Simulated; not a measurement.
The gradient vanishes at this geometry of W(O)F4.

```xyz
6

W      0.0720    -0.0429     0.0644
O      1.2437    -0.7421     1.1158
F     -1.2477     0.7443    -1.1182
F      0.1592     1.6255     0.8489
F      1.0438    -0.3758    -1.4689
F     -1.2709    -1.2090     0.5579
```
Charge 0, spin multiplicity 1.

Problem. Minimum or saddle, according to PBE/def2-TZVP with def2 ECPs, restricted?

Solution. Minimum. Harmonic wavenumbers (cm⁻¹): 86, 87, 208, 208, 282, 328, 328, 589, 697, 697, 699, 987. Another start of this set ends 85.2 kJ/mol lower at this level (same bonds; that end against this one: F–W 1.87 against 1.85/1.94 Å; sorted bond angles differing by up to 75°; C4v). Spin–orbit coupling is left out, which matters for heavy atoms.
